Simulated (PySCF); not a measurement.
The numbers below are computed, except where a source is named.
# CH8Ge2NO

The system: CH8Ge2NO, a small molecule (built as: C site whose three back bonds go to GeH3, GeH3, OH; end group NH); neutral, doublet. The structure, one conformer, was relaxed in the gas phase by PBE0-D3(BJ)/def2-SVP. No frequency run checks that it is a minimum.

SMILES: [NH][C](O)([GeH3])[GeH3]

| atom | x (Å) | y (Å) | z (Å) |
| --- | --- | --- | --- |
| C1 | -0.388 | 0.344 | -0.023 |
| Ge2 | -0.392 | -1.657 | -0.240 |
| Ge3 | 1.521 | 0.932 | 0.214 |
| O4 | -1.046 | 0.715 | 1.170 |
| N5 | -0.824 | 0.877 | -1.218 |
| H6 | 0.274 | -2.300 | 0.991 |
| H7 | -1.878 | -2.068 | -0.285 |
| H8 | 0.326 | -2.080 | -1.528 |
| H9 | 2.348 | 0.403 | -0.966 |
| H10 | 1.531 | 2.468 | 0.243 |
| H11 | 2.054 | 0.361 | 1.541 |
| H12 | -1.963 | 0.413 | 1.122 |
| H13 | -1.554 | 1.574 | -1.017 |

EPR values by unrestricted B3LYP, IGLO-III on C N O, def2-TZVP-core on Ge, pcH-1 on H (-core: s and p functions uncontracted, three tight s functions added).

Question: Predict g and the largest hyperfine couplings. Where does the spin sit?

Answer: g = 2.0006, 2.0024, 2.0061. The spin sits on N5 (80 %, bonded to 1 C + 1 H) by Mulliken populations.
```csv
atom,isotope,isotropic (MHz),"dipolar, principal values (MHz)"
N5,14N,26.5,"-34.7, -34.2, 68.9"
H13,1H,-46.9,"-41.8, -5.7, 47.6"
Ge3,73Ge,-68.5,"-12.7, 6.1, 6.7"
Ge2,73Ge,-64.9,"-11.1, 5.4, 5.7"
H11,1H,41.4,"-2.2, -0.4, 2.6"
C1,13C,-28.2,"-9.5, -1.7, 11.2"
```

Question: How do the isotropic couplings move with BHandHLYP?

Answer: N5 26.5 to 39.2 MHz, H13 -46.9 to -60.5 MHz, Ge3 -68.5 to -65.5 MHz, Ge2 -64.9 to -60.2 MHz.

Hyperfine couplings lack scalar relativity, which matters from Cu on.

Timing: of two timed runs behind this (inputs of 13 atoms), the shorter needed 6.9 min of wall time and the longer 7.4 min, on one thread of Arm Neoverse V1. The hosts were shared with other jobs, which can slow a run.
